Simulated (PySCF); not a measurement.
The aim was a calculation of C₅H₉O₂, charge +1, singlet, at a GFN2-xTB geometry with CCSD/STO-3G (PySCF).

PySCF was given this input:
```python
from pyscf import gto, scf, cc

mol = gto.Mole()
mol.atom = '''
C    -2.48553592    0.48909195    0.71341583
C    -1.22323691    0.15553164    0.01904527
O    -1.25536073   -0.16408523   -1.24201655
C    -0.00559831    0.17735760    0.69281024
C     1.22217629   -0.12344282    0.11028633
C     2.47256752   -0.07506497    0.89831110
O     1,27456341   -0.44971797   -1.14834985
H    -2.32769863    0.74201702    1.75626026
H    -3.17634971   -0.35487903    0.65755391
H    -2.97374805    1.33074930    0.21759676
H    -2.14528276   -0.15517639   -1.63306037
H    -0.01394516    0.44488625    1.73503409
H     3.14866694    0.67142209    0.47551487
H     2.29381265    0.16938546    1.93981243
H     2.98862140   -1.03573483    0.84440969
H     2.17006599   -0.64308475   -1.47340301
'''
mol.basis = 'sto-3g'
mol.charge = 1
mol.verbose = 4
mol.build()

mf = scf.RHF(mol)
mf.kernel()

mycc = cc.CCSD(mf)
mycc.kernel()
print('E(CCSD) = %.10f' % mycc.e_tot)
mf.analyze()
```

It wrote (shortened):

```
PySCF version 2.14.0

[INPUT] verbose = 4
[INPUT] num. atoms = 16
[INPUT] num. electrons = 54
[INPUT] charge = 1
[INPUT] spin (= nelec alpha-beta = 2S) = 0
[INPUT] symmetry False subgroup None
[INPUT] Mole.unit = angstrom
[INPUT] Symbol           X                Y                Z      unit          X                Y                Z       unit  Magmom
[...]
nuclear repulsion = 225.441532161742
number of shells = 30
number of NR pGTOs = 132
number of NR cGTOs = 44
basis = sto-3g
ecp = {}

******** <class 'pyscf.scf.hf.RHF'> ********
method = RHF
initial guess = minao
damping factor = 0
level_shift factor = 0
DIIS = <class 'pyscf.scf.diis.CDIIS'>
diis_start_cycle = 1
diis_space = 8
diis_damp = 0
SCF conv_tol = 1e-09
SCF conv_tol_grad = None
SCF max_cycles = 50
direct_scf = True
direct_scf_tol = 1e-13
Set gradient conv threshold to 3.16228e-05
Initial guess from minao.
init E= -340.24353365826
[...]
cycle= 1 E= -336.4474176175  delta_E=  3.8  |g|= 0.732  |ddm|= 4.82
[...]
cycle= 2 E= -318.824601696786  delta_E= 17.6  |g|= 1.87  |ddm|= 6.55

WARN: HOMO -0.159759161834556 == LUMO -0.159759161834556

cycle= 3 E= -336.987759002705  delta_E= -18.2  |g|= 0.85  |ddm|= 4.91

WARN: HOMO -0.200985588680769 == LUMO -0.200985588680769

cycle= 4 E= -339.323108489928  delta_E= -2.34  |g|= 0.145  |ddm|= 3.41
[...]
cycle= 5 E= -339.330332335744  delta_E= -0.00722  |g|= 0.0616  |ddm|= 0.209
[...]
cycle= 6 E= -339.331959881363  delta_E= -0.00163  |g|= 0.0353  |ddm|=  0.1
[...]
cycle= 7 E= -339.332354867307  delta_E= -0.000395  |g|= 0.0184  |ddm|= 0.0488
[...]
cycle= 8 E= -339.332409353294  delta_E= -5.45e-05  |g|= 0.0145  |ddm|= 0.0151
[...]
cycle= 9 E= -339.332465657906  delta_E= -5.63e-05  |g|= 0.00746  |ddm|= 0.013
[...]
cycle= 10 E= -339.332491725091  delta_E= -2.61e-05  |g|= 0.00338  |ddm|= 0.00957
[...]
cycle= 11 E= -339.332500833235  delta_E= -9.11e-06  |g|= 0.00055  |ddm|= 0.00944
[...]
cycle= 12 E= -339.332501187718  delta_E= -3.54e-07  |g|= 0.000156  |ddm|= 0.00208
[...]
cycle= 13 E= -339.332501209939  delta_E= -2.22e-08  |g|= 4.37e-05  |ddm|= 0.000554
[...]
cycle= 14 E= -339.332501211169  delta_E= -1.23e-09  |g|= 1.38e-05  |ddm|= 0.000106
[...]
cycle= 15 E= -339.332501211368  delta_E= -2e-10  |g|= 3.85e-06  |ddm|= 4.68e-05
[...]
Extra cycle  E= -339.332501211379  delta_E= -1.05e-11  |g|= 1.63e-06  |ddm|= 7.31e-06
converged SCF energy = -339.332501211379

******** <class 'pyscf.cc.ccsd.CCSD'> ********
CC2 = 0
CCSD nocc = 27, nmo = 44
max_cycle = 50
direct = 0
[...]
cycle = 7  E_corr(CCSD) = -0.504401366301939  dE = -0.00757695592  norm(t1,t2) = 0.0185586
cycle = 8  E_corr(CCSD) = -0.5085266424139  dE = -0.00412527611  norm(t1,t2) = 0.0112745
cycle = 9  E_corr(CCSD) = -0.508474592029776  dE = 5.20503841e-05  norm(t1,t2) = 0.00462003
cycle = 10  E_corr(CCSD) = -0.508555029633808  dE = -8.0437604e-05  norm(t1,t2) = 0.00201095
cycle = 11  E_corr(CCSD) = -0.508870310002871  dE = -0.000315280369  norm(t1,t2) = 0.000621663
cycle = 12  E_corr(CCSD) = -0.508808731530301  dE = 6.15784726e-05  norm(t1,t2) = 0.000263132
cycle = 13  E_corr(CCSD) = -0.50884956779258  dE = -4.08362623e-05  norm(t1,t2) = 0.00011232
cycle = 14  E_corr(CCSD) = -0.508848135166481  dE = 1.4326261e-06  norm(t1,t2) = 4.79507e-05
cycle = 15  E_corr(CCSD) = -0.508845538871304  dE = 2.59629518e-06  norm(t1,t2) = 2.48164e-05
cycle = 16  E_corr(CCSD) = -0.508843100848854  dE = 2.43802245e-06  norm(t1,t2) = 1.37566e-05
cycle = 17  E_corr(CCSD) = -0.508842138186375  dE = 9.62662479e-07  norm(t1,t2) = 9.37419e-06
cycle = 18  E_corr(CCSD) = -0.508842234837353  dE = -9.66509772e-08  norm(t1,t2) = 6.57506e-06
CCSD converged
E(CCSD) = -339.8413434462163  E_corr = -0.5088422348373527
E(CCSD) = -339.8413434462
**** SCF Summaries ****
Total Energy =                        -339.332501211378940
Nuclear Repulsion Energy =             225.441532161741662
One-electron Energy =                 -901.377411073719031
Two-electron Energy =                  336.603377700598458
Two-electron Coulomb Energy =          381.882370877755136
DFT Exchange-Correlation Energy =      -45.278993177156678
HOMO-LUMO gap [eV] =                     9.453451060607279
**** MO energy ****
[...]
 ** Mulliken pop on meta-lowdin orthogonal AOs  **
 ** Mulliken pop  **
 ** Mulliken atomic charges  **
charge of    0C =     -0.13430
charge of    1C =      0.32157
charge of    2O =     -0.09312
charge of    3C =     -0.15101
charge of    4C =      0.19480
charge of    5C =     -0.12311
charge of    6O =     -0.00000
charge of    7H =      0.08790
charge of    8H =      0.08843
charge of    9H =      0.08820
charge of   10H =      0.23331
charge of   11H =      0.08006
charge of   12H =      0.08327
charge of   13H =      0.06293
charge of   14H =      0.08141
charge of   15H =      0.17967

WARN: System has nonzero charge 1; the dipole moment is origin-dependent.
Location of origin: [0. 0. 0.]

Dipole moment(X, Y, Z, Debye): -1.76112,  0.05297, -0.69838
```

Question: What went wrong, and how is it mended?

Answer: A coordinate of atom 7 has a decimal comma. The run ends without an error, but with the wrong result: -339.84134 Eh against -340.19709 Eh for the correct input (223.2 kcal/mol). Signs: nuclear repulsion 225.44 Eh in place of 308.57 Eh. Mend: use a decimal point.
```diff
-O     1,27456341   -0.44971797   -1.14834985
+    O     1.27456341   -0.44971797   -1.14834985
```
